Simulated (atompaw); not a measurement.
**Scattering properties, PAW (atompaw) potential for erbium (Er)**

erbium (Er), PAW, made with atompaw 4.2.0.5 (PBEsol, scalar-relativistic). Core [Kr] 4d10 4f11, reference 5s2 5p6 5d1 6s2 6p0. Waves: 5s (bound): rc 2.30 bohr; 6s (bound): rc 1.75 bohr; 5p (bound): rc 2.30 bohr; 6p (bound, empty): rc 2.30 bohr; 5d (bound): rc 2.30 bohr; 5d channel at 0.45 Ry: rc 2.30 bohr; 5f channel at 0.3 Ry: rc 2.15 bohr; 5f channel at 1.8 Ry: rc 2.30 bohr. Local part: troulliermartins scheme with l = 4 at 0 Ry, radius 2.00 bohr. Core correction: smooth core density matched at 2.05 bohr. Augmentation charge: sinc compensation charge, radius 1.65 bohr; PAW radius 2.30 bohr; waves and projectors: custom polynom2 7 10 vanderbiltortho.

The phase is arctan(r·u′/u) with u = r·R(r), unwrapped; energies in Ry, scanned from -6 to 5 Ry. A pole is an energy at which the radial function vanishes at the test radius. The pseudo phase is shifted by a multiple of π to meet the all-electron one at the reference energy, and phase errors are pseudo minus all-electron; the curves can meet again beyond the range given. Levels narrower than the energy grid can be missing from the lists of poles.

For each channel, where are the poles, and over which energies does the pseudopotential scatter like the atom?

```tsv
channel	radius (bohr)	reference energy (Ry)	poles, all-electron	poles, pseudo	unbroken range about the reference energy with phases within 0.05 rad	phase error 1 Ry above the reference energy (rad)
s	2.30	-0.33	-3.90	-3.90, 0.96	below 0.6	-0.097
p	2.30	-0.10	-1.66	-1.66	below 2.6	-0.000
d	2.30	-0.15	1.54	1.54	the whole range	+0.000
f	2.30	0.30	-0.64	-0.37	-0.3 to 4.8	+0.001
```

Note: ghost state, extra bound levels that the all-electron valence spectrum of the same l lacks: f at -5.5 eV. A true bound ghost makes a file unfit for plane-wave use.

Phases in the d channel:

```json
{"E (Ry)": "-6.00", "all-electron": "1.386", "pseudo": "1.386"}
{"E (Ry)": "-5.52", "all-electron": "1.377", "pseudo": "1.377"}
{"E (Ry)": "-5.04", "all-electron": "1.367", "pseudo": "1.367"}
{"E (Ry)": "-4.56", "all-electron": "1.355", "pseudo": "1.355"}
{"E (Ry)": "-4.08", "all-electron": "1.341", "pseudo": "1.341"}
{"E (Ry)": "-3.60", "all-electron": "1.323", "pseudo": "1.323"}
{"E (Ry)": "-3.12", "all-electron": "1.300", "pseudo": "1.300"}
{"E (Ry)": "-2.64", "all-electron": "1.269", "pseudo": "1.269"}
{"E (Ry)": "-2.16", "all-electron": "1.225", "pseudo": "1.225"}
{"E (Ry)": "-1.68", "all-electron": "1.155", "pseudo": "1.155"}
{"E (Ry)": "-1.20", "all-electron": "1.028", "pseudo": "1.028"}
{"E (Ry)": "-0.72", "all-electron": "0.727", "pseudo": "0.727"}
{"E (Ry)": "-0.24", "all-electron": "-0.166", "pseudo": "-0.166"}
{"E (Ry)": "0.24", "all-electron": "-1.067", "pseudo": "-1.067"}
{"E (Ry)": "0.72", "all-electron": "-1.376", "pseudo": "-1.376"}
{"E (Ry)": "1.20", "all-electron": "-1.510", "pseudo": "-1.510"}
{"E (Ry)": "1.68", "all-electron": "-1.591", "pseudo": "-1.591"}
{"E (Ry)": "2.16", "all-electron": "-1.649", "pseudo": "-1.650"}
{"E (Ry)": "2.64", "all-electron": "-1.702", "pseudo": "-1.702"}
{"E (Ry)": "3.12", "all-electron": "-1.755", "pseudo": "-1.756"}
{"E (Ry)": "3.60", "all-electron": "-1.818", "pseudo": "-1.820"}
{"E (Ry)": "4.08", "all-electron": "-1.905", "pseudo": "-1.909"}
{"E (Ry)": "4.56", "all-electron": "-2.046", "pseudo": "-2.056"}
```

Time and hardware: the atompaw run behind this took 22 s of wall time on one thread (processor not recorded).
